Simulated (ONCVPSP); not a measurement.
Building the ONCV potential for radium (Ra) (PBE, fully relativistic).

| Quantity | Value |
| --- | --- |
| Element | Ra (Z = 88) |
| Generator | ONCVPSP 4.0.1 |
| Type | optimised norm-conserving Vanderbilt (ONCV) |
| Functional | PBE |
| Relativity | fully relativistic |
| Frozen core | [Rn] |
| Valence charge | 2 |
| Reference configuration | 7s1.75 (charge +0.25) |
| Partial waves | 7s: rc 3.05 bohr, ncon 4, nbas 8, qcut 2.4 1/bohr, 2 projectors, debl 3.4 Ha; p scattering state at 0.4 Ha: rc 3.20 bohr, ncon 3, nbas 8, qcut 3.1 1/bohr, 3 projectors, debl 3 Ha; d scattering state at 0.21 Ha: rc 2.50 bohr, ncon 5, nbas 8, qcut 4.3 1/bohr, 2 projectors, debl 3.8 Ha |
| Local potential | polynomial inside 1.85 bohr (lpopt 5, dvloc0 1 Ha) |
| Core correction | Teter function, fcfact 2.25, rcfact 1.6 |

Open shells are filled in proportion to 2j + 1.

All-electron outer shells of the reference configuration (PBE, scalar-relativistic, ld1.x):

| shell | level (eV) | outermost node (bohr) | outermost maximum (bohr) |
| --- | --- | --- | --- |
| 7s | -4.33 | 2.00 | 4.00 |

Does the generator finish with these settings?

No. ONCVPSP 4.0.1 stopped with "optimize: ERROR ps0norm > uunorm, code will stop": the continuity conditions at rc already need more norm inside rc than the all-electron wave has, so norm conservation cannot be met. It happened in the s channel.

Run time: the ONCVPSP run behind this lasted 0.66 s of wall time on one thread (processor not recorded).
